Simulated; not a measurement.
`B[C](=C)[AlH2]` and `C=[C]([AlH2])SC` differ in one atom or group.

PBE0-D4/def2-TZVP geometries, multiplicity 1. Each molecule was computed in one conformer, which needn't be the lowest.

```csv
property,`B[C](=C)[AlH2]`
HOMO energy (PBE0/def2-TZVPP) / eV,-7.71
size of the dipole moment (ωB97M-V/def2-TZVPP) / D,1.23
HOMO–LUMO gap (PBE0/def2-TZVPP) / eV,5.36
size of the dipole moment (PBE/def2-TZVPP) / D,1.29
"ideal-gas entropy at 298 K and 1 bar (rigid rotor, harmonic PBE0-D4/def2-TZVP) / J/(mol·K)",333
size of the dipole moment (B3LYP/def2-TZVPP) / D,1.25
```

Problem. What does the change do to each property? (Best estimate.)

Solution. The calculation gave: 
```
                                                                                  property  `C=[C]([AlH2])SC`  shift
                                                        HOMO energy (PBE0/def2-TZVPP) / eV              -6.15   1.56
                                        size of the dipole moment (ωB97M-V/def2-TZVPP) / D               0.90  -0.33
                                                      HOMO–LUMO gap (PBE0/def2-TZVPP) / eV               4.40  -0.96
                                            size of the dipole moment (PBE/def2-TZVPP) / D               0.89  -0.40
ideal-gas entropy at 298 K and 1 bar (rigid rotor, harmonic PBE0-D4/def2-TZVP) / J/(mol·K)                371     38
                                          size of the dipole moment (B3LYP/def2-TZVPP) / D               0.90  -0.35
```

With PBE0 the HOMO rises by 1.56 eV and the LUMO rises by 0.60 eV, so the gap narrows by about 0.96 eV. PBE moves the HOMO by 1.36 eV and ωB97M-V by 1.67 eV. The zero-point energy changes by 49.1 kJ/mol with +6 modes. Dipoles are sizes alone; their direction can turn. Modes under 60 cm⁻¹, often nearly free rotors, make the harmonic entropy too high.

B3LYP here is the variant with VWN-RPA as its local correlation; programs differ in this.

Wall-clock times of runs on species here (10 to 12 atoms): PBE0-D4/def2-TZVPP single point (2 runs), 3.6 to 3.9 s each; B97M-V/def2-TZVPP single point (2 runs), 12 to 13 s each; wB97M-V/def2-TZVPP single point (2 runs), 14 to 16 s each; PBE0-D4/def2-TZVP relaxation (2 runs), 37 to 60 s each; PBE0-D4/def2-TZVP vibrational analysis (2 runs), 2.8 to 3.4 min each. They ran on 2 to 4 threads of Arm Neoverse V1 (where recorded). Some hosts were shared, and the program was a development build.
